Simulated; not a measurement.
Values are calculated unless marked as measured or tabulated.
Es93+, configuration [He] 2s2 2p2 (the NIST ground configuration).

Level of theory: Dirac Kohn-Sham, BLYP, spin-unpolarised, spherical densities, finite nucleus; open shells fill j = l - 1/2 first; Fermi nuclear charge, rms radius 5.85 fm (estimated from 0.836 A^(1/3) + 0.57 fm) (a radial shooting solver on a logarithmic mesh with Libxc functionals).

Energy parts (hartree):
| part | energy |
|---|---|
| total | -17160.8897 |
| kinetic | 25032.3453 |
| electron-nucleus | -42615.8708 |
| Hartree | 569.7411 |
| exchange-correlation | -147.1053 |

Orbitals (lengths in bohr, moments of r in powers of bohr; r(90%) holds 90 % of the orbital's charge):
orbital  occ.  eigenvalue (hartree)  r(90%)
1s1/2       2             -5553.746  0.0227
2s1/2       2             -1389.741  0.0778
2p1/2       2             -1372.337  0.0665
2p3/2       0             -1153.972  0.0802

The highest occupied level is 2p1/2 at -37343 eV. For comparison, the ionisation energy in NIST's Atomic Spectra Database is 37400 eV (theoretical). In exact Kohn-Sham theory the highest level is minus the ionisation energy, but local and semilocal functionals leave it too shallow, through self-interaction and a potential that decays too fast; potentials with the right tail come closer. The electron density at the nucleus is 1.072e+07 e/bohr^3.

Beside tabulated values, note that spin-unpolarised runs miss the spin-polarisation part of the exchange energy of open shells.

The run behind this took 0.03 s of wall time on one thread (processor not recorded).
